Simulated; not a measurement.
Neutral osmium, 76 electrons, occupied as [Xe] 4f14 5d6 6s2 (the NIST ground configuration). Calculated with a radial shooting solver on a logarithmic mesh with Libxc functionals: scalar-relativistic Kohn-Sham, PBE, spin-polarised, spherical densities, finite nucleus; open shells are filled with parallel spins first (spin-orbit coupling, left out, can overturn this in heavy ions); Fermi nuclear charge, rms radius 5.4126 fm.

Local quantities along the radius. ELF = 1/(1 + alpha^2) is the electron localisation function; alpha = (tau - tau_W)/tau_unif compares the Pauli kinetic energy density with that of the uniform gas (summed over spins); r v_xc is r times the local exchange-correlation potential of spin up (hartree bohr); -r V(r) is the screened charge that the Kohn-Sham potential of spin up presents (atomic units). tau is taken from the large components.

r (bohr)    ELF    alpha    r v_xc  -r V(r)
0.001427  0.999  0.02534   -0.1609    75.36
0.001934  0.999  0.02859   -0.1896    75.11
0.002621  0.999  0.03394   -0.2266    74.78
0.003581  0.998  0.04328   -0.2733    74.31
0.004853  0.996  0.05965   -0.3261    73.71
0.006577  0.992  0.09131   -0.3833    72.91
0.008985  0.975   0.1617   -0.4406    71.83
0.01218   0.904   0.3256   -0.4871    70.47
0.0165    0.663   0.7127   -0.5185    68.74
0.02255   0.366    1.316   -0.5407    66.47
0.03056   0.384    1.267   -0.6095    63.74
0.04141   0.640   0.7497   -0.7634    60.45
0.05657   0.737   0.5966   -0.8824    56.34
0.07667   0.512   0.9757   -0.9012    51.61
0.1039    0.357    1.342   -0.9319    46.21
0.142     0.651   0.7327    -1.163    40.18
0.1924    0.662   0.7141    -1.219    33.88
0.2607    0.277    1.615    -1.076    27.35
0.3562    0.577   0.8564    -1.344    20.90
0.4828    0.698   0.6575    -1.461    15.10
0.6543    0.420    1.174    -1.258    10.44
0.8867    0.399    1.228    -1.183    7.040
1.211     0.611   0.7987    -1.232    4.552
1.642     0.467    1.069    -1.125    2.844
2.225     0.359    1.335   -0.9896    1.763
3.04      0.416    1.184   -0.8433    1.105
4.12      0.386    1.261   -0.6316   0.6930
5.583     0.205    1.967   -0.4650   0.4734
7.628     0.036    5.192   -0.2521   0.2526
10.34     0.001    27.71  -0.08196  0.08198

On this mesh the ELF has minima near r = 0.026, 0.10, 0.26, 0.76, 2.2 bohr, which separate the shells, and maxima near 0.057 (0.74), 0.17 (0.72), 0.41 (0.70), 1.2 (0.61), 3.5 (0.42).

Self-consistent cycle (total energy in hartree, residual of the potential): 1: -17244.46061, 8e+00; 2: -17250.04920, 3e+00; 3: -17250.83482, 9e-01; 4: -17250.78535, 5e-01; 5: -17250.81093, 4e-02; 6: -17250.81355, 2e-02; 7: -17250.81380, 1e-02; 8: -17250.81384, 5e-04; 9: -17250.81384, 3e-04; 10: -17250.81384, 1e-05; 11: -17250.81384, 5e-06; 12: -17250.81384, 2e-06; 13: -17250.81384, 6e-08; 14: -17250.81384, 2e-08; 15: -17250.81384, 8e-09.

Time and hardware: the calculation behind this took 0.35 s on one thread (processor not recorded).
